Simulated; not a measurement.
Reactions of `[SiH3]BN[SiH3]`.

Gas-phase electronic energies from the program, PBE0-D4/def2-TZVP geometries. CCSD(T)/CBS is the MP2 limit (def2-TZVPP, def2-QZVPP) plus CCSD(T) − MP2 in def2-TZVPP, frozen cores. This one scheme is used for every species. Double bonds are as drawn, so ΔE can hold a change between cis and trans. For Br, Ge, Se outer-core shells are correlated without core-valence functions, which leaves a few kJ/mol of doubt a bond. Scalar relativity is left out up to krypton. Each species was taken in one conformer, which may not be the lowest.

Question: Order these by ΔE at CCSD(T)/CBS, lowest first. (An estimate is asked.)
A. `[SiH3]BN[SiH3]` + `O/C=C/[SiH3]` → `O/C([SiH3])=C/[SiH3]` + `BN[SiH3]`
B. `[SiH3]BN[SiH3]` + `C[SeH]` → `C[Se]B[SiH3]` + `N[SiH3]`
C. `[SiH3]BN[SiH3]` + `C[SiH3]` → `C[SiH2]B[SiH3]` + `N[SiH3]`
D. `[SiH3]BN[SiH3]` + `C[Si](O)(O)Br` → `C[Si](O)(Br)O[SiH3]` + `BN[SiH3]`
E. `[SiH3]BN[SiH3]` + `C[CH2][GeH3]` → `C[CH]([SiH3])[GeH3]` + `BN[SiH3]`
F. `[SiH3]BN[SiH3]` + `BN` → `BNBN[SiH3]` + SiH₄

Answer: D (-1.31 eV), F (-0.96 eV), E (-0.21 eV), A (-0.05 eV), B (+0.25 eV), C (+1.60 eV).

Largest T1 diagnostic: 0.014, for `C[Se]B[SiH3]`.

Wall-clock times of runs on species here: PBE0-D4/def2-TZVP vibrational analysis (11 runs), 9 s to 3.3 min each. They ran on 2 to 4 threads of various AMD EPYC, Arm Neoverse and Intel Xeon processors (where recorded), plus one NVIDIA H100 GPU for one of the runs. Some shared hosts and GPUs; development build.
